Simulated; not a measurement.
# Ligand exchange: Cd(CH3)Cl + C3H8S → Cd(CH3)(SH) + C3H7Cl

Species: Cd(CH3)Cl, singlet; C3H8S (2-propanethiol) `CC(C)S`, singlet; Cd(CH3)(SH), singlet; C3H7Cl (2-chloropropane) `CC(C)Cl`, singlet. The partners trade Cl for SH: Cd–Cl and C–SH bonds give way to Cd–SH and C–Cl.

Shapes, held fixed at every level: PBE0-D4/def2-TZVP. Flexible molecules stand in one conformer, not always the lowest. Programs: an electronic-structure code. Electronic energies: no zero-point or thermal term.

| level | kind | ΔE (kJ/mol) | less CCSD(T)/def2-TZVPP |
| --- | --- | --- | --- |
| SPW92/def2-TZVPP | LDA | +34.7 | -6.3 |
| BHLYP-D4/def2-TZVPP | global hybrid | +45.3 | +4.3 |
| PBE0-D4/def2-TZVPP | global hybrid | +40.6 | -0.4 |
| B2PLYP/def2-TZVPP | double hybrid | +40.6 | -0.4 |
| MP2/def2-TZVPP | perturbation theory | +40.4 | -0.6 |
| CCSD/def2-SVP | coupled cluster or CI | +48.7 | +7.7 |
| CCSD/def2-TZVPP | coupled cluster or CI | +43.0 | +2.0 |
| CCSD(T)/def2-TZVPP | coupled cluster or CI | +41.0 | 0.0 |

The highest level, CCSD(T)/def2-TZVPP, gives ΔE = +41.0 kJ/mol; the levels span +34.7 to +48.7. The column of differences is taken from that level and isn't an error. No measured value is set beside it here. For atoms past krypton def2 sets carry core potentials with scalar relativity. Correlated rows may include outer-core shells of Cd, which these sets cover unevenly.

Cost: 27 timed runs behind this (inputs of 6 to 12 atoms) needed 0.5 s to 6.8 min of wall time each (median 4.1 s), on 2 to 4 threads of Arm Neoverse V1 (where recorded). Among them: PBE0-D4/def2-TZVPP single point (4 runs), 0.9 to 4.1 s each; PBE0-D4/def2-TZVP vibrational analysis (3 runs), 24 s to 3.4 min each. The times give a sense of scale, and aren't a controlled comparison. Some hosts were shared with other jobs. The program was a development build.
